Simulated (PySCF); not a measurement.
C₄H₈S, SMILES C1CCSC1. Atoms are numbered in the order given.

```xyz
13

C     -0.2753    -0.7142     1.2841
C      0.2753     0.7142     1.2841
C     -0.1371     1.3404    -0.0500
S      0.0000     0.0000    -1.3171
C      0.1371    -1.3404    -0.0500
H      0.0984    -1.3060     2.1357
H     -1.3756    -0.6863     1.3569
H     -0.0984     1.3060     2.1357
H      1.3756     0.6863     1.3569
H     -1.1776     1.6998    -0.0175
H      0.5086     2.1805    -0.3431
H      1.1776    -1.6998    -0.0175
H     -0.5086    -2.1805    -0.3431
```

The structure is a stationary point at B3LYP-D3(BJ)/def2-SVP. Other conformers were not sampled.

The numbers are results of PBE/def2-TZVP (PySCF), not measurements.

ESP charges are fitted to the potential on shells at 1.4 to 2.0 van der Waals radii. Atomic charges (e):

| atom | ESP fit | IAO | Löwdin | meta-Löwdin |
|---|---|---|---|---|
| C1 | (withheld) | -0.26 | -0.29 | -0.20 |
| C2 | (withheld) | -0.26 | -0.29 | -0.20 |
| C3 | (withheld) | -0.34 | -0.45 | -0.26 |
| S4 | -0.25 | 0.02 | 0.43 | -0.02 |
| C5 | (withheld) | -0.34 | -0.45 | -0.26 |
| H6 | (withheld) | 0.15 | 0.14 | 0.12 |
| H7 | (withheld) | 0.14 | 0.14 | 0.11 |
| H8 | (withheld) | 0.15 | 0.14 | 0.12 |
| H9 | (withheld) | 0.14 | 0.14 | 0.11 |
| H10 | 0.10 | 0.15 | 0.12 | 0.12 |
| H11 | 0.10 | 0.16 | 0.13 | 0.13 |
| H12 | 0.10 | 0.15 | 0.12 | 0.12 |
| H13 | 0.10 | 0.16 | 0.13 | 0.13 |

Task: Some entries are withheld; supply them. (The exact figures need the calculation; the answer reports its results.)

Result: 
- C1, ESP fit: -0.11
- C2, ESP fit: -0.11
- C3, ESP fit: -0.12
- C5, ESP fit: -0.12
- H6, ESP fit: 0.05
- H7, ESP fit: 0.09
- H8, ESP fit: 0.05
- H9, ESP fit: 0.09

Task: Give the Mayer and Wiberg (Löwdin basis) orders of the bonds. (The exact figures need the calculation; the answer reports its results.)

Result: 
```csv
bond,Mayer,Wiberg
C1–C2,1.00,1.22
C2–C3,1.04,1.25
C3–S4,1.05,1.37
C1–C5,1.04,1.25
S4–C5,1.05,1.37
C1–H6,0.94,0.85
C1–H7,0.95,0.84
C2–H8,0.94,0.85
C2–H9,0.95,0.84
C3–H10,0.95,0.88
C3–H11,0.94,0.88
C5–H12,0.95,0.88
C5–H13,0.94,0.88
```
